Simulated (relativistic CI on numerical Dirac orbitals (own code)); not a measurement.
# Energy levels of Lr⁵¹⁺

Computed by Dirac-Coulomb-Breit CI, orbitals from a KLI potential per configuration, QED by a radiative potential, unscaled Slater integrals (own radial code, finite nucleus).

CI space (outside the closed core [Ar] 3d10 4p6 4d10): 4s²4f⁶, 4s²4f⁵5s, 4s²4f⁵5p, 4s4f⁷, 4s²4f⁵6s. Levels of other configurations are missing.

The lowest level is 4s²4f⁶ ³P0, with 45 % of that term; Hund's rules for 4s²4f⁶ give ⁷F with J = 0, of which the calculation keeps J, while another term leads.

| No. | Configuration | Term | J | E (eV) | % | Landé g | Lifetime (s) |
| --- | --- | --- | --- | --- | --- | --- | --- |
| 1 | 4s²4f⁶ | ³P | 0 | 0.0000 | 45 |  |  |
| 2 | 4s²4f⁶ | ⁵D | 1 | 21.3193 | 54 | 1.493 | 5.21e-06 |
| 3 | 4s²4f⁶ | ⁵D | 2 | 30.2443 | 24 | 1.243 | 8.83e-05 |
| 4 | 4s²4f⁶ | ³H | 6 | 30.4501 | 21 | 1.039 |  |
| 5 | 4s²4f⁶ | ³F | 3 | 33.8736 | 16 | 1.149 | 1.49e-03 |
| 6 | 4s²4f⁶ | ⁵G | 4 | 36.4691 | 15 | 1.117 | 4.71e-03 |
| 7 | 4s²4f⁶ | ³H | 5 | 36.9716 | 17 | 1.094 | 7.38e-04 |
| 8 | 4s²4f⁶ | ⁷F | 0 | 46.0563 | 56 |  | 1.92e-06 |
| 9 | 4s²4f⁶ | ⁷F | 2 | 47.8424 | 27 | 1.243 | 2.81e-06 |
| 10 | 4s²4f⁶ | ⁵G | 6 | 50.8355 | 28 | 1.087 | 5.59e-06 |
| 11 | 4s²4f⁶ | ⁷F | 3 | 51.7430 | 38 | 1.172 | 5.52e-06 |
| 12 | 4s²4f⁶ | ⁷F | 1 | 53.9984 | 30 | 1.127 | 4.16e-06 |
| 13 | 4s²4f⁶ | ³K | 7 | 54.3462 | 29 | 1.036 | 7.47e-06 |
| 14 | 4s²4f⁶ | ⁷F | 4 | 54.4110 | 33 | 1.133 | 7.06e-06 |
| 15 | 4s²4f⁶ | ⁷F | 5 | 55.2544 | 26 | 1.107 | 7.20e-06 |
| 16 | 4s²4f⁶ | ³M | 10 | 56.7001 | 33 | 1.035 |  |
| 17 | 4s²4f⁶ | ³I | 5 | 57.1558 | 19 | 1.024 | 6.18e-06 |
| 18 | 4s²4f⁶ | ⁵D | 2 | 57.7339 | 26 | 1.075 | 9.21e-06 |
| 19 | 4s²4f⁶ | ³K | 8 | 58.0269 | 24 | 1.027 | 2.88e-03 |
| 20 | 4s²4f⁶ | ³F | 3 | 59.3853 | 22 | 1.032 | 1.75e-05 |
| 21 | 4s²4f⁶ | ⁵H | 4 | 59.6449 | 21 | 1.009 | 2.22e-05 |
| 22 | 4s²4f⁶ | ⁵G | 2 | 60.3197 | 27 | 1.091 | 3.79e-06 |
| 23 | 4s²4f⁶ | ³M | 9 | 60.6592 | 29 | 1.039 | 2.46e-03 |
| 24 | 4s²4f⁶ | ³H | 6 | 61.1163 | 19 | 1.049 | 6.64e-05 |
| 25 | 4s²4f⁶ | ³G | 4 | 61.6737 | 24 | 1.038 | 2.02e-05 |
| 26 | 4s²4f⁶ | ³H | 5 | 62.4123 | 27 | 1.066 | 1.09e-05 |
| 27 | 4s²4f⁶ | ⁵G | 3 | 62.6096 | 20 | 1.014 | 4.27e-06 |
| 28 | 4s²4f⁶ | ³I | 6 | 62.9394 | 29 | 1.051 | 1.47e-05 |
| 29 | 4s²4f⁶ | ³K | 7 | 63.5444 | 27 | 1.023 | 1.36e-04 |
| 30 | 4s²4f⁶ | ³L | 8 | 64.0003 | 29 | 1.027 | 4.88e-04 |

Energies count from the lowest computed level; lifetimes are radiative, by E1, M1, E2, M2 decay to levels of this space only; some are left blank where a channel outside the calculation adds to the decay or the decay crosses a small, uncertain gap.

The mean weight of the leading LS term, summed over parents, in these 30 levels is 28 %, and that of the leading jj configuration (from the same eigenvectors) 91 %, so jj coupling describes them better and the LS labels are nominal.

At this charge energies of transitions that change n are usually good to better than 1 %, and those within a shell (Δn = 0) to a few per cent.

LS names give the leading component of a level, which can be under half, so a name can repeat, a term be missing and a line seem to break the LS rules.

The run behind this took 1.1 s of wall time on one thread (processor not recorded).
